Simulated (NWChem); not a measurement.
```json
[
 {"": "A", "SMILES": "[SiH2]=C", "formula": "CH4Si", "geometry optimised at": "PBE0-D3(BJ)/def2-TZVP"},
 {"": "B", "SMILES": "C=CI", "formula": "C2H3I", "geometry optimised at": "PBE0/def2-SVP"},
 {"": "C", "SMILES": "O=[SiH2]", "formula": "SiH2O", "geometry optimised at": "PBE0/def2-SVP"},
 {"": "D", "SMILES": "[Br][Bi]([Br])[Br]", "formula": "BiBr3", "geometry optimised at": "PBE0/def2-SVP"}
]
```

**Question.** Rank by vertical ionisation energy (ΔSCF), lowest first, as NWChem gives it at CAM-B3LYP/def2-SVP; def2 core potentials past Kr.

**Answer.** A (8.77 eV), B (9.32 eV), D (10.18 eV), C (10.61 eV)
